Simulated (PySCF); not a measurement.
A series of related molecules.

All values: wB97X-D/def2-SVPD (PySCF) at GFN2-xTB geometries, gas phase, one conformer each. Core orbitals are frozen in the response; Δα² is half the sum of the squared differences of the principal polarisabilities.

(1) Rank by mean static polarisability, highest first.
A. `C[Si@H](O)S[SiH3]`
B. `O[Si@H]([SiH3])[SiH2]S[SiH3]`
C. `O[Si@H]([SiH3])S[SiH3]`
D. `[SiH3]S[Si@@H]([SiH3])S`
E. `C=CO[Si@@H]([SiH3])S[SiH3]`

(2) Rank by dipole moment, lowest first.
A. `[CH2:1]=[CH:2][O:3][Si@@H:4]([SiH3:5])[S:6][SiH3:7]` with C1–C2–O3–Si4 6°, C2–O3–Si4–Si5 60°, O3–Si4–S6–Si7 9°
B. `[SiH3:1][S:2][Si@@H:3]([SiH3:4])[SH:5]` with Si1–S2–Si3–Si4 70°, S2–Si3–S5–H 10°
C. `[OH:1][Si@H:2]([SiH3:3])[SiH2:4][S:5][SiH3:6]` with H–O1–Si2–Si3 -57°, O1–Si2–Si4–S5 173°, Si2–Si4–S5–Si6 -177°
D. `[CH3:1][Si@H:2]([OH:3])[S:4][SiH3:5]` with C1–Si2–O3–H -146°, C1–Si2–S4–Si5 -57°

Answers

(1) B (20.50 Å³), E (19.23 Å³), D (18.64 Å³), C (15.86 Å³), A (13.17 Å³).

(2) D (0.90 D), C (1.55 D), A (1.80 D), B (2.05 D).

All values together:

| SMILES | change | formula | μ (D) | HOMO (eV) | LUMO (eV) | α (Å³) | Δα (Å³) | electrons | α per electron (Å³) |
| --- | --- | --- | --- | --- | --- | --- | --- | --- | --- |
| O[Si@H]([SiH3])S[SiH3] | parent | H8OSSi3 | 0.84 | -8.99 | 1.01 | 15.86 | 4.41 | 74 | 0.214 |
| [SiH3]S[Si@@H]([SiH3])S | O replaced by S | H8S2Si3 | 2.05 | -9.05 | 0.77 | 18.64 | 5.87 | 82 | 0.227 |
| C[Si@H](O)S[SiH3] | Si replaced by C | CH8OSSi2 | 0.90 | -9.04 | 1.48 | 13.17 | 3.52 | 66 | 0.200 |
| O[Si@H]([SiH3])[SiH2]S[SiH3] | SiH2 inserted into a Si-S bond | H10OSSi4 | 1.55 | -8.94 | 0.36 | 20.50 | 7.93 | 90 | 0.228 |
| C=CO[Si@@H]([SiH3])S[SiH3] | H on O replaced by vinyl | C2H10OSSi3 | 1.80 | -8.91 | 0.74 | 19.23 | 6.57 | 88 | 0.219 |

Conformers: `[OH:1][Si@H:2]([SiH3:3])[S:4][SiH3:5]` with H–O1–Si2–Si3 154°, O1–Si2–S4–Si5 -176°; `[SiH3:1][S:2][Si@@H:3]([SiH3:4])[SH:5]` with Si1–S2–Si3–Si4 70°, S2–Si3–S5–H 10°; `[CH3:1][Si@H:2]([OH:3])[S:4][SiH3:5]` with C1–Si2–O3–H -146°, C1–Si2–S4–Si5 -57°; `[OH:1][Si@H:2]([SiH3:3])[SiH2:4][S:5][SiH3:6]` with H–O1–Si2–Si3 -57°, O1–Si2–Si4–S5 173°, Si2–Si4–S5–Si6 -177°; `[CH2:1]=[CH:2][O:3][Si@@H:4]([SiH3:5])[S:6][SiH3:7]` with C1–C2–O3–Si4 6°, C2–O3–Si4–Si5 60°, O3–Si4–S6–Si7 9°.

Give the shifts from the parent, `O[Si@H]([SiH3])S[SiH3]`.

```json
{"SMILES": "[SiH3]S[Si@@H]([SiH3])S", "change in μ (D)": "+1.21", "change in HOMO (eV)": "-0.06", "change in LUMO (eV)": "-0.24", "change in mean α (Å³)": "+2.78"}
{"SMILES": "C[Si@H](O)S[SiH3]", "change in μ (D)": "+0.06", "change in HOMO (eV)": "-0.05", "change in LUMO (eV)": "+0.47", "change in mean α (Å³)": "-2.69"}
{"SMILES": "O[Si@H]([SiH3])[SiH2]S[SiH3]", "change in μ (D)": "+0.71", "change in HOMO (eV)": "+0.05", "change in LUMO (eV)": "-0.65", "change in mean α (Å³)": "+4.64"}
{"SMILES": "C=CO[Si@@H]([SiH3])S[SiH3]", "change in μ (D)": "+0.96", "change in HOMO (eV)": "+0.08", "change in LUMO (eV)": "-0.27", "change in mean α (Å³)": "+3.37"}
```

Time and hardware: 5 timed runs behind this (TDDFT wB97X-D/def2-SVPD; inputs of 13 to 17 atoms) took 47 s to 2 min of wall time each (median 62 s), on one thread of Arm Neoverse N1. The hosts were shared with other jobs, which can slow a run.
